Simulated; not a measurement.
Reactions of CH8N2Si, SMILES `NCN[SiH3]`.

Program: an electronic-structure code. Geometries: PBE0-D4/def2-TZVP. ΔE: electronic, gas phase. CBS: MP2 limit from def2 TZ/QZ plus the TZ coupled-cluster correction, frozen cores. This one scheme is used for every species. Functionals use def2-TZVPP. Elements past krypton have def2 core potentials. For Cd, Mg, Se outer-core shells are correlated without core-valence functions, which leaves a few kJ/mol of doubt a bond. Scalar relativity is left out up to krypton. Each species was taken in one conformer, which may not be the lowest.

```
                                                    reaction  ωB97X-V (kcal/mol)  CCSD/CBS(def2) (kcal/mol)  PBE-D4 (kcal/mol)  r2SCAN-D4 (kcal/mol)
             `NCN[SiH3]` + `NB(N)O` → `NB(N)O[SiH3]` + `NCN`               -12.0                      -12.3              -10.7                 -12.0
       `NCN[SiH3]` + `CO[SiH2]C` → `CO[SiH2]C[SiH3]` + `NCN`                 9.5                        9.7                8.2                   9.3
`NCN[SiH3]` + `[NH2][Mg][OH]` → `[NH2][Mg][O][SiH3]` + `NCN`               -18.3                      -19.5              -16.7                 -18.6
              `NCN[SiH3]` + `C[SeH]` → `C[Se]CN` + `N[SiH3]`                -5.6                       -6.3               -7.6                  -7.5
  `NCN[SiH3]` + `[OH][Cd][Cl]` → `[SiH3][O][Cd][Cl]` + `NCN`               -14.7                      -14.8              -11.9                 -14.0
           `NCN[SiH3]` + `[SiH3]S` → `NCS[SiH3]` + `N[SiH3]`                -0.2                       -0.7               -1.4                  -1.0
 `NCN[SiH3]` + `OB(O)O[SiH3]` → `OB(O[SiH3])O[SiH3]` + `NCN`                -7.4                       -7.7               -6.3                  -7.4
                   `NCN[SiH3]` + `NBO` → `NBO[SiH3]` + `NCN`               -10.3                      -10.8               -8.7                 -10.2
                       `NCN[SiH3]` + H₂S → `[SiH3]NCS` + NH₃                -2.0                       -2.5               -3.5                  -3.0
```

Task: Give the CCSD(T)/CBS values in the same order. (An estimate is asked.)

Result: The calculation gave: -12.1, 9.4, -19.2, -7.0, -14.4, -1.2, -7.5, -10.5, -3.1 kcal/mol.

Largest T1 diagnostic: 0.015, for `[OH][Cd][Cl]`.

Wall times of runs on species here (3 to 15 atoms): PBE-D4/def2-TZVPP single point (22 runs), 0.2 to 3.7 s each on 2 to 4 threads, plus one NVIDIA H100 GPU for 2 of the runs; r2SCAN-D4/def2-TZVPP single point (22 runs), 0.45 to 6.5 s each on 2 to 4 threads, plus one NVIDIA H100 GPU for 2 of the runs; PBE0-D4/def2-TZVP relaxation (22 runs), 0.6 to 68 s each on 2 to 4 threads, plus one NVIDIA H100 GPU for 2 of the runs; PBE0-D4/def2-TZVP vibrational analysis (17 runs), 2.9 s to 2.5 min each on 2 to 4 threads. They ran on various AMD EPYC, Arm Neoverse and Intel Xeon processors (where recorded). Some hosts and some GPUs were shared, so the times are rough. The program was a development build.
